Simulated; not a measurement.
Program: an electronic-structure code. Geometries: PBE0-D4/def2-TZVP. ΔE: electronic, gas phase. CCSD(T)/CBS adds triple-zeta CCSD(T) − MP2 to the extrapolated MP2 energy (def2 sets, frozen cores). DFT in def2-TZVPP. Elements past krypton have def2 core potentials. For Ge, I outer-core shells are correlated without core-valence functions, which leaves a few kJ/mol of doubt a bond. Scalar relativity is left out up to krypton. Each species was taken in one conformer, which may not be the lowest.

`C[SiH](C)I` + `Cl[SiH2][NH][GeH3]` → `C[SiH](C)[N]([GeH3])[SiH2]Cl` + HI  (ligand exchange at the Si–I bond)

| level | ΔE (kJ/mol) |
| --- | --- |
| PBE-D4 | 32.4 |
| r2SCANh-D4 | 30.6 |
| BHLYP | 39.7 |
| HF/def2-SVP | 40.5 |
| MP2/def2-TZVPP | 25.9 |
| CCSD(T)/def2-TZVPP | 19.6 |
| MP2/def2-QZVPP | 31.0 |
| SCS-MP2/def2-QZVPP | 30.8 |

(1) What does CCSD(T)/CBS give? (Best estimate.)

Largest T1 diagnostic among the species: 0.011.

Answers

(1) The calculation gave: +28.6 kJ/mol. The listed levels differ from it by 3.8, 2.0, 11.1, 11.9, -2.7, -9.0, 2.4, 2.2 kJ/mol.

From BLYP to BHLYP (50 % exact exchange), in def2-TZVPP and without D4, ΔE moves by −6.5 kJ/mol. At CCSD(T), def2-SVP lies −13.3 kJ/mol from the extrapolated value and def2-TZVPP −9.1 kJ/mol.

CCSD(T)/CBS has its own doubt, a few kJ/mol and more with outer-core shells, so smaller differences from it don't rank the levels.

Wall times of runs on species here (2 to 11 atoms): CCSD(T)/def2-QZVPP single point, 2.6 s on 2 threads; PBE0-D4/def2-TZVP vibrational analysis (3 runs), 3.6 s to 2.9 min each on 2 to 4 threads. They ran on Arm Neoverse V1 or Arm Neoverse V2 (where recorded). Some hosts were shared, and the program was a development build.
